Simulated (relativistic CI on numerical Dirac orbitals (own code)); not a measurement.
**At49+: q coefficients and field-shift factors**

These numbers are calculated, not measured: Dirac-Coulomb-Breit CI, orbitals from a KLI potential per configuration, derivatives by finite differences, unscaled Slater integrals, QED left out (own radial code, finite nucleus).

Configurations in the expansion (outside the closed core [Ar] 3d10): 4s2 4p6, 4s2 4p5 4d, 4s2 4p5 4f, 4s 4p6 4d, 4s 4p6 4f, 4p6 4d2, 4p5 4d3, 4p5 4d2 4f. Double excitations out of closed p, d and f shells are left out; levels of such configurations are missing from the list, as are those of other unlisted configurations, and high levels can miss mixing partners.

With x = (α/α₀)² − 1 an excitation energy changes as ω = ω₀ + qx; K = 2q/ω₀ is the relative enhancement. Terms are leading LS components, so labels can repeat. The field-shift factor is F = δν/δ⟨r²⟩ for the transition from the lowest level.

Lowest level 4s2 4p6 1S_0.

| Level | ω₀ (cm⁻¹) | q (cm⁻¹) | F (GHz/fm²) |
| --- | --- | --- | --- |
| 4s2 4p5 4d 3P°_0 | 1518839 | 87980 | 26.2 |
| 4s2 4p5 4d 3P°_1 | 1571695 | 102200 | 27.2 |
| 4s2 4p5 4d 3F°_3 | 1594416 | 89680 | 24 |
| 4s2 4p5 4d 3D°_2 | 1609360 | 90690 | 26.2 |
| 4s2 4p5 4d 3F°_4 | 1884600 | 425500 | 38.7 |
| 4s2 4p5 4d 1D°_2 | 1910313 | 426900 | 42.2 |
| 4s2 4p5 4d 3D°_3 | 1964153 | 425500 | 43.6 |
| 4s2 4p5 4d 1P°_1 | 2135493 | 458800 | 29.5 |
| 4s2 4p5 4d 3F°_2 | 3147311 | 2.144e+06 | -590 |
| 4s2 4p5 4d 1P°_1 | 3351804 | 2.116e+06 | -570 |
| 4s2 4p5 4d 3P°_2 | 3482057 | 2.482e+06 | -569 |
| 4s2 4p5 4d 3F°_3 | 3507315 | 2.484e+06 | -573 |
| 4s2 4p5 4f 3D_1 | 3745182 | 535700 | -273 |

At this charge energies of transitions that change n are usually good to better than 1 %, and those within a shell (Δn = 0) to a few per cent.

Task: Which transition from the lowest level has the largest |K|?

Result: 4s2 4p5 4d 3P°_2 at 3482057 cm⁻¹, K = 1.43.
